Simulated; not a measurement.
Results of a calculation; reference values are marked as such.
Valence configurations of Th II (all share [Rn]). Level of theory: scalar-relativistic Kohn-Sham, r2SCAN, spin-polarised, spherical densities, finite nucleus; open shells are filled with parallel spins first (spin-orbit coupling, left out, can overturn this in heavy ions); meta-GGA in the generalised Kohn-Sham scheme; Fermi nuclear charge, rms radius 5.7848 fm (a radial shooting solver on a logarithmic mesh with Libxc functionals). Energies are relative to 6d1 7s2; eigenvalues in eV for spin up.

| valence | E (eV) | moment (Bohr magnetons) | e(5f) | e(6d) | e(7p) | e(7s) |
|---|---|---|---|---|---|---|
| 6d1 7s2 | 0.000 | 1 | - | -9.785 | - | -10.356 |
| 6d0.5 7s2 7p0.5 | 1.992 | 1 | - | -10.544 | -6.580 | -11.048 |
| 6d2 7s1 | -0.787 | 3 | - | -9.276 | - | -10.229 |
| 6d1 7s1 7p1 | 2.981 | 3 | - | -10.849 | -6.981 | -11.561 |
| 7s2 7p1 | 3.981 | 1 | - | - | -7.229 | -11.667 |
| 5f0.5 6d0.5 7s2 | -0.411 | 1 | -9.541 | -9.129 | - | -10.004 |
| 5f2 6d1 | 2.859 | 3 | -4.067 | -6.488 | - | - |
| 5f0.5 6d1 7s1.5 | -0.323 | 2 | -8.920 | -8.957 | - | -10.014 |
| 6d1 7s1.5 7p0.5 | 1.794 | 2 | - | -10.361 | -6.493 | -11.047 |
| 5f2 7p1 | 4.783 | 3 | -6.025 | - | -5.880 | - |

NIST lists [Rn] 6d1 7s2 as the ground configuration; this level of theory puts 6d2 7s1 lower, by 0.787 eV. The energies are those of spherical high-spin densities, not of single terms.

Time and hardware: 10 timed runs behind this needed 0.28 to 0.32 s of wall time each (median 0.3 s), on one thread (processor not recorded).
